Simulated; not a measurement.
The numbers below are computed, except where a source is named.
Ionisation ladder of tungsten, from W22+ to W43+. Each ion is in the ground configuration listed by NIST, and IE = E(next ion) - E(this ion). Level of theory: scalar-relativistic Kohn-Sham, PBEsol, spin-polarised, spherical densities, finite nucleus; open shells are filled with parallel spins first (spin-orbit coupling, left out, can overturn this in heavy ions); Fermi nuclear charge, rms radius 5.3658 fm (a radial shooting solver on a logarithmic mesh with Libxc functionals).

| species | configuration | E (hartree) | IE, Delta-SCF (eV) | IE, NIST (eV) | kind | error (eV) |
|---|---|---|---|---|---|---|
| W22+ | [Kr] 4d10 4f6 | -15936.8815 | 640.79 | 641 | semi-emp. | +0.2 |
| W23+ | [Kr] 4d10 4f5 | -15913.3329 | 686.57 | 686 | semi-emp. | +1.0 |
| W24+ | [Kr] 4d10 4f4 | -15888.1020 | 733.42 | 734 | semi-emp. | -0.7 |
| W25+ | [Kr] 4d10 4f3 | -15861.1492 | 781.34 | 784 | semi-emp. | -3.1 |
| W26+ | [Kr] 4d10 4f2 | -15832.4356 | 830.27 | 833 | semi-emp. | -3.1 |
| W27+ | [Kr] 4d10 4f1 | -15801.9237 | 880.20 | 881 | semi-emp. | -1.2 |
| W28+ | [Kr] 4d10 | -15769.5770 | 1135.4 | 1132 | semi-emp. | +3.2 |
| W29+ | [Kr] 4d9 | -15727.8524 | 1184.5 | 1180 | semi-emp. | +4.5 |
| W30+ | [Kr] 4d8 | -15684.3223 | 1234.1 | 1230 | semi-emp. | +3.7 |
| W31+ | [Kr] 4d7 | -15638.9701 | 1284.1 | 1283 | semi-emp. | +0.7 |
| W32+ | [Kr] 4d6 | -15591.7812 | 1334.4 | 1335 | semi-emp. | -0.7 |
| W33+ | [Kr] 4d5 | -15542.7435 | 1398.4 | 1387 | semi-emp. | +11.6 |
| W34+ | [Kr] 4d4 | -15491.3538 | 1450.8 | 1460 | semi-emp. | -9.1 |
| W35+ | [Kr] 4d3 | -15438.0386 | 1503.6 | 1512 | semi-emp. | -8.8 |
| W36+ | [Kr] 4d2 | -15382.7819 | 1556.8 | 1569 | semi-emp. | -12.3 |
| W37+ | [Kr] 4d1 | -15325.5697 | 1610.3 | 1622 | semi-emp. | -11.4 |
| W38+ | [Kr] | -15266.3906 | 1858.7 | 1830 | semi-emp. | +28.9 |
| W39+ | [Ar] 3d10 4s2 4p5 | -15198.0853 | 1911.7 | 1883 | semi-emp. | +28.8 |
| W40+ | [Ar] 3d10 4s2 4p4 | -15127.8305 | 1964.1 | 1941 | semi-emp. | +23.5 |
| W41+ | [Ar] 3d10 4s2 4p3 | -15055.6527 | 2032.2 | 1995 | semi-emp. | +37.4 |
| W42+ | [Ar] 3d10 4s2 4p2 | -14980.9713 | 2086.6 | 2149 | semi-emp. | -62.5 |
| W43+ | [Ar] 3d10 4s2 4p1 | -14904.2900 | 2140.2 | 2210 | semi-emp. | -69.8 |

Reference values: NIST Atomic Spectra Database (exp. = measured, semi-emp. = semi-empirical, theory = theoretical value adopted there). Errors are taken from the NIST values before rounding. The ionisation energy per charge of the ion left behind rises most, in proportion, at W28+ ([Kr] 4d10), from 31.436 to 39.151 eV. Against the entries that are not theoretical the mean signed error is -0.1 % and the largest -3.2 %. Open shells are spherical and high-spin; term and fine-structure splittings are not resolved. Spin-orbit splitting is averaged out at the scalar-relativistic level.

Cost: 23 timed runs behind this took 0.17 to 0.23 s of wall time each (median 0.19 s), on one thread (processor not recorded).
